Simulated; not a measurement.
Consider the formal exchange of groups at the Si–C bond: `S[SiH2][CH2][GeH3]` + `C[O][AlH2]` → `C[O][AlH][SiH2]S` + `[CH3][GeH3]`.

Program: an electronic-structure code. Geometries: PBE0-D4/def2-TZVP. ΔE: electronic, gas phase. CBS: MP2 limit from def2 TZ/QZ plus the TZ coupled-cluster correction, frozen cores. Functionals use def2-TZVPP. For Ge outer-core shells are correlated without core-valence functions, which leaves a few kJ/mol of doubt a bond. Scalar relativity is left out up to krypton. Each species was taken in one conformer, which may not be the lowest.

CCSD(T)/CBS gives +0.7 kJ/mol.

Problem. Another level gave -2.7 kJ/mol. Which?
A. RPA@PBE/def2-TZVPP
B. SCS-MP2/def2-TZVPP
C. PBE-QIDH/def2-TZVPP
D. r2SCAN/def2-TZVPP

Solution. C. PBE-QIDH -2.7, SCS-MP2/def2-TZVPP 7.6, r2SCAN -7.4, RPA@PBE/def2-TZVPP 1.7 kJ/mol.

Problem. What do rigid-rotor, harmonic-oscillator terms from PBE0-D4/def2-TZVP frequencies (298.15 K, 1 bar) make of the CCSD(T)/CBS value? (Estimate.)

Solution. The program gave: ΔZPE = +8.0 kJ/mol, ΔH = +10.1 kJ/mol, ΔS = 9 J/(mol·K), ΔG = +7.5 kJ/mol. Modes under 50 cm⁻¹ make the entropy rough.

Largest T1 diagnostic among the species: 0.013.

The D4 term adds +5.7 kJ/mol with B3LYP and +3.0 kJ/mol with PBE0; it sums over pairs of atoms, weighted by their polarisabilities, and B3LYP, whose exchange is more repulsive, gets the larger term. From BLYP to BHLYP (50 % exact exchange), in def2-TZVPP and without D4, ΔE moves by +10.4 kJ/mol. Leaving LDA and LC-ωPBE aside and taking each functional with its dispersion term where it has one, the values, not all of them listed here, spread over 20.7 kJ/mol, from PBE-D4 to ωB97M-V. LDA lies +5.7 kJ/mol from PBE without D4.

CCSD(T)/CBS has its own doubt, a few kJ/mol and more with outer-core shells, so smaller differences from it don't rank the levels.

B3LYP here is the variant with VWN-RPA as its local correlation; programs differ in this.

Wall-clock times of runs on species here (8 to 12 atoms): PBE-D4/def2-TZVPP single point (4 runs), 0.85 to 4.5 s each; PBE0-D4/def2-TZVPP single point (4 runs), 0.9 to 5.5 s each; PBE0-D4/def2-TZVP relaxation (4 runs), 7 s to 2.6 min each; PBE0-D4/def2-TZVP vibrational analysis (4 runs), 27 s to 3.9 min each. They ran on 2 to 4 threads of various AMD EPYC, Arm Neoverse and Intel Xeon processors (where recorded). Some hosts were shared with other jobs. The program was a development build.
